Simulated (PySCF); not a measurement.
C4H7BO, SMILES O(C)B(C)C#C. Atoms are numbered in the order given.

```xyz
13

B      0.2012    -0.0838     0.0000
C     -0.2622    -1.5582     0.0000
C     -0.5726    -2.7351     0.0000
H     -0.8593    -3.7714     0.0000
C      1.7461     0.2243     0.0000
H      2.0297     1.2858     0.0000
H      2.2089    -0.2575    -0.8775
H      2.2089    -0.2575     0.8775
O     -0.7922     0.8325     0.0000
C     -0.6431     2.2246     0.0000
H     -1.1380     2.6411    -0.8911
H     -1.1380     2.6411     0.8911
H      0.4104     2.5438     0.0000
```

The structure is a stationary point at PBE0-D3(BJ)/def2-SVP. The structure was generated by enumeration, and PubChem lists no compound with its InChIKey, so it may never have been made. The values are those of a single conformer.

Two levels are set side by side: PBE/pcSseg-1 (PySCF) and HF/pcSseg-1 (PySCF). GIAO shifts against BF3 (¹¹B), H2O (¹⁷O), TMS (¹H), TMS (¹³C) at the same level; non-relativistic, no solvent, atoms listed together averaged. Differences are taken from unrounded values.

```json
[
 {"quantity": "δ(¹¹B) of B1 (ppm)", "HF": "28.2", "PBE": "25.4", "PBE minus HF": "-2.8"},
 {"quantity": "δ(¹³C) of C2 (ppm)", "HF": "89.7", "PBE": "95.3", "PBE minus HF": "5.6"},
 {"quantity": "δ(¹³C) of C3 (ppm)", "HF": "106.4", "PBE": "97.2", "PBE minus HF": "-9.2"},
 {"quantity": "δ(¹H) of H4 (ppm)", "HF": "3.36", "PBE": "2.72", "PBE minus HF": "-0.65"},
 {"quantity": "δ(¹³C) of C5 (ppm)", "HF": "4.3", "PBE": "3.6", "PBE minus HF": "-0.6"},
 {"quantity": "δ(¹⁷O) of O9 (ppm)", "HF": "125.3", "PBE": "203.8", "PBE minus HF": "78.5"},
 {"quantity": "δ(¹³C) of C10 (ppm)", "HF": "51.4", "PBE": "58.5", "PBE minus HF": "7.1"}
]
```

Rough cost on one machine, each run with all the roots and properties that it gave: HF against PBE within a factor of 2.
